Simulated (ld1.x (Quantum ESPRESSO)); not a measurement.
**Logarithmic derivatives: beryllium, PAW**

beryllium, PAW, made with ld1.x (Quantum ESPRESSO) 7.5 (PBEsol, non-relativistic). Core none, reference 1s2 2s1.5 2p0.5. Waves: 1s (bound): rcut 0.65, rcutus 0.75 bohr; 2s (bound): rcut 0.65, rcutus 0.75 bohr; 2p (bound): rcut 2.90, rcutus 3.65 bohr; 2p channel at 0.85 Ry: rcut 2.90, rcutus 3.65 bohr; 3d channel at -0.15 Ry: rcut 2.95, rcutus 3.80 bohr. Local part: all-electron potential smoothed inside 0.80 bohr (lloc = -2). Core correction: none. Augmentation charge: PSQ, inside the norm-conserving radii.

The phase is arctan(r·u′/u) with u = r·R(r), unwrapped; energies in Ry, scanned from -10 to 5 Ry. A pole is an energy at which the radial function vanishes at the test radius. The pseudo phase is shifted by a multiple of π to meet the all-electron one at the reference energy, and phase errors are pseudo minus all-electron; the curves can meet again beyond the range given. Levels narrower than the energy grid can be missing from the lists of poles.

```tsv
channel	radius (bohr)	reference energy (Ry)	poles, all-electron	poles, pseudo	unbroken range about the reference energy with phases within 0.05 rad	phase error 1 Ry above the reference energy (rad)
s	4.09	-0.43	-0.26, 2.00	-0.26, 2.00	the whole range	+0.000
p	4.09	-0.17	0.06, 1.96	0.09, 0.76, 1.34	below 0.2	-3.153
d	4.09	-0.15	1.22, 3.86	1.57, 3.90	below 0.3	+0.110
```

The ghost test of this file was not conclusive. Its overlap operator is not positive definite in a basis up to 400 Ry (lowest eigenvalue p -39.62, d -119.67), so the file is unfit for use: the generalised eigenproblem breaks down once the basis is large enough, and its test numbers describe a broken file.

Phases in the s channel:

| E (Ry) | all-electron | pseudo |
| --- | --- | --- |
| -10.00 | 1.492 | 1.492 |
| -9.76 | 1.491 | 1.491 |
| -9.52 | 1.490 | 1.490 |
| -9.28 | 1.489 | 1.489 |
| -9.04 | 1.488 | 1.488 |
| -8.80 | 1.487 | 1.487 |
| -8.56 | 1.486 | 1.486 |
| -8.32 | 1.484 | 1.484 |
| -8.08 | 1.483 | 1.483 |
| -7.84 | 1.482 | 1.482 |
| -7.60 | 1.480 | 1.480 |
| -7.36 | 1.479 | 1.479 |
| -7.12 | 1.477 | 1.477 |
| -6.88 | 1.476 | 1.476 |
| -6.64 | 1.474 | 1.474 |
| -6.40 | 1.472 | 1.472 |
| -6.16 | 1.470 | 1.470 |
| -5.92 | 1.468 | 1.468 |
| -5.68 | 1.465 | 1.465 |
| -5.44 | 1.463 | 1.463 |
| -5.20 | 1.460 | 1.460 |
| -4.96 | 1.458 | 1.458 |
| -4.72 | 1.454 | 1.454 |
| -4.48 | 1.451 | 1.451 |
| -4.24 | 1.448 | 1.448 |
| -4.00 | 1.444 | 1.444 |
| -3.76 | 1.439 | 1.439 |
| -3.52 | 1.434 | 1.434 |
| -3.28 | 1.429 | 1.429 |
| -3.04 | 1.423 | 1.423 |
| -2.80 | 1.416 | 1.416 |
| -2.56 | 1.407 | 1.407 |
| -2.32 | 1.398 | 1.398 |
| -2.08 | 1.386 | 1.386 |
| -1.84 | 1.371 | 1.371 |
| -1.60 | 1.352 | 1.352 |
| -1.36 | 1.324 | 1.324 |
| -1.12 | 1.282 | 1.282 |
| -0.88 | 1.198 | 1.198 |
| -0.64 | 0.889 | 0.889 |
| -0.40 | -1.261 | -1.261 |
| -0.16 | -1.667 | -1.667 |
| 0.08 | -1.812 | -1.812 |
| 0.32 | -1.979 | -1.979 |
| 0.56 | -2.368 | -2.368 |
| 0.80 | -3.542 | -3.542 |
| 1.04 | -4.279 | -4.279 |
| 1.28 | -4.502 | -4.502 |
| 1.52 | -4.604 | -4.604 |
| 1.76 | -4.667 | -4.667 |
| 2.00 | -4.713 | -4.713 |
| 2.24 | -4.752 | -4.752 |
| 2.48 | -4.791 | -4.791 |
| 2.72 | -4.836 | -4.836 |
| 2.96 | -4.899 | -4.899 |
| 3.20 | -5.010 | -5.010 |
| 3.44 | -5.293 | -5.293 |
| 3.68 | -6.425 | -6.424 |
| 3.92 | -7.366 | -7.366 |
| 4.16 | -7.600 | -7.600 |
| 4.40 | -7.696 | -7.696 |
| 4.64 | -7.749 | -7.749 |
| 4.88 | -7.784 | -7.784 |

Run time: the calculation behind this needed 1.3 s (wall time) on one thread (processor not recorded).
